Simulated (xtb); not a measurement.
H₂ISi, charge +1, singlet, from a rough starting geometry (a state made from the parent by changing its charge); GFN2-xTB (xtb).

Input for xtb:
```
$ xtb mol.xyz --gfn 2 --chrg 1 --opt vtight --json

# file mol.xyz
4

Si    -0.25100305     0.00466905    -0.01342359
I      2.14678649    -0.03548006     0.02270138
H     -0.91278798     1.34807999    -0.00813071
H     -0.98767774    -1.26766888    -0.02902176
```

Q: Predict the main parts of the log of this xtb run.

A: 
```
   ID    Z sym.   atoms
    1   14 Si     1
    2   53 I      2
    3    1 H      3, 4

           -------------------------------------------------
          |                Calculation Setup                |
           -------------------------------------------------

           -------------------------------------------------
          |                 G F N 2 - x T B                 |
           -------------------------------------------------

          ...................................................
          :                      SETUP                      :
          :.................................................:
          :  # basis functions                  22          :
          :  # atomic orbitals                  20          :
          :  # shells                            8          :
          :  # electrons                        12          :
          :  max. iterations                   250          :
          :  Hamiltonian                  GFN2-xTB          :
          :  restarted?                      false          :
          :  GBSA solvation                  false          :
          :  PC potential                    false          :
          :  electronic temp.          300.0000000     K    :
          :  accuracy                    1.0000000          :
          :  -> integral cutoff          0.2500000E+02      :
          :  -> integral neglect         0.1000000E-07      :
          :  -> SCF convergence          0.1000000E-05 Eh   :
          :  -> wf. convergence          0.1000000E-03 e    :
          :  Broyden damping             0.4000000          :
          :  net charge                          1          :
          :  unpaired electrons                  0          :
          ...................................................

 iter      E             dE          RMSdq      gap      omega  full diag
   1     -5.9137133 -0.591371E+01  0.170E+01    4.67       0.0  T
   2     -6.0153648 -0.101652E+00  0.193E+01    1.69       1.0  T
   3     -6.1541661 -0.138801E+00  0.122E+01    3.00       1.0  T
   4     -5.3029250  0.851241E+00  0.191E+01    1.04       1.0  T
   5     -6.1573723 -0.854447E+00  0.294E+00    2.89       1.0  T
   6     -6.1575966 -0.224247E-03  0.176E+00    3.05       1.0  T
   7     -6.1577314 -0.134803E-03  0.123E+00    3.10       1.0  T
   8     -6.1574663  0.265074E-03  0.409E-01    3.23       1.0  T
   9     -6.1578120 -0.345642E-03  0.196E-01    3.09       1.0  T
[...]
         :: total energy              -6.128364657637 Eh    ::
 * total energy  :    -6.1283647 Eh     change       -0.1241922E-09 Eh
 * total energy  :    -6.1290890 Eh     change       -0.7243559E-03 Eh
 * total energy  :    -6.1286233 Eh     change        0.4656964E-03 Eh
 * total energy  :    -6.1291388 Eh     change       -0.5154719E-03 Eh
 * total energy  :    -6.1290991 Eh     change        0.3971277E-04 Eh
 * total energy  :    -6.1291362 Eh     change       -0.3714214E-04 Eh
 * total energy  :    -6.1291309 Eh     change        0.5283974E-05 Eh
 * total energy  :    -6.1291409 Eh     change       -0.9997042E-05 Eh
 * total energy  :    -6.1291418 Eh     change       -0.8669177E-06 Eh
 * total energy  :    -6.1291421 Eh     change       -0.3299767E-06 Eh
 * total energy  :    -6.1291421 Eh     change       -0.7370904E-09 Eh
   *** GEOMETRY OPTIMIZATION CONVERGED AFTER 11 ITERATIONS ***
         :: total energy              -6.129142129188 Eh    ::
[...]
        16                         -0.1582305              -4.3057
        17                         -0.1379435              -3.7536
       ...                                ...                  ...
        20                          0.8072315              21.9659
      -------------------------------------------------------------
                  HL-Gap            0.1154289 Eh            3.1410 eV
             Fermi-level           -0.5926030 Eh          -16.1255 eV

     #   Z          covCN         q      C6AA      α(0)
     1  14 Si       2.709     0.601   170.547    28.681
     2  53 I        0.868     0.178   358.967    32.707
     3   1 H        0.921     0.110     1.693     2.035
     4   1 H        0.921     0.110     1.693     2.035

 Mol. C6AA /au·bohr⁶  :       1182.766370
 Mol. C8AA /au·bohr⁸  :      89597.274712
 Mol. α(0) /au        :         65.458389

Wiberg/Mayer (AO) data.
largest (>0.10) Wiberg bond orders for each atom

 ---------------------------------------------------------------------------
     #   Z sym  total        # sym  WBO       # sym  WBO       # sym  WBO
 ---------------------------------------------------------------------------
     1  14 Si   3.349 --     2 I    1.618     4 H    0.865     3 H    0.865
     2  53 I    1.753 --     1 Si   1.618
     3   1 H    0.988 --     1 Si   0.865
     4   1 H    0.988 --     1 Si   0.865
 ---------------------------------------------------------------------------

Topologies differ in total number of bonds
Writing topology from bond orders to xtbtopo.mol

molecular dipole:
                 x           y           z       tot (Debye)
 q only:        0.045       0.022      -0.013
   full:       -0.804       0.044      -0.024       2.049
molecular quadrupole (traceless):
                xx          xy          yy          xz          yz          zz
 q only:        3.146      -0.094      -0.615       0.074       0.013      -2.532
  q+dip:       -0.585       0.047       2.393       0.033       0.032      -1.808
   full:       -2.244       0.051       0.852      -0.032      -0.004       1.392

optimized geometry written to: xtbopt.xyz

           -------------------------------------------------
          | TOTAL ENERGY               -6.129142129188 Eh   |
          | GRADIENT NORM               0.000022087246 Eh/α |
          | HOMO-LUMO GAP               3.140980960212 eV   |
           -------------------------------------------------

normal termination of xtb
```
